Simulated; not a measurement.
Kinetic energies: the exact non-interacting value of the Kohn-Sham orbitals and orbital-free approximations, in hartree. Species: Au [Xe] 4f14 5d10 6s1; Eu [Xe] 4f7 6s2; Pa38+ [Kr] 4d10 4f7. Method: non-relativistic Kohn-Sham, exchange-only LDA, spin-polarised, spherical densities, point nucleus; computed with a radial shooting solver on a logarithmic mesh with Libxc functionals. Every spin shell is full or empty, so the densities are truly spherical. Functionals are evaluated on that one density, not self-consistently.

functional         Au       Eu    Pa38+
exact         17852.6  10413.8  24197.2
Thomas-Fermi    17023   9891.2    23085
LC94            17853    10412    24200
APBEK           17858    10416    24205
revAPBEK        17883    10433    24239
Perdew 92       17729    10337    24035
Pearson         17700    10316    23988
PG1             20073    11834    27210
Ernzerhof       17765    10361    24090

Timing: 3 timed runs behind this needed 0.28 to 0.44 s of wall time each, on one thread (processor not recorded).
